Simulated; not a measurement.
The gradient vanishes at this geometry of Mo(O)F4 (point group Cs).

```xyz
6

Mo    -0.0284     0.1472     0.0352
O      0.9433    -1.3535     0.4855
F     -1.1675    -0.0509    -1.4172
F      0.1402     1.6999     0.9730
F      1.4155     0.3191    -1.1782
F     -1.3032    -0.7617     1.1014
```
Charge 0, spin multiplicity 3.

Q: Is this stationary point a minimum or a saddle point for PBE/def2-TZVP with def2 ECPs, unrestricted? Give the evidence from the Hessian.

A: Minimum. Modes (cm⁻¹): 74, 135, 145, 194, 222, 224, 241, 575, 628, 663, 716, 744. At this point <S²> = 2.00. Spin–orbit coupling is left out, which matters for heavy atoms. The multiplicity was held at 3; other spin states were not compared, and one may lie lower.
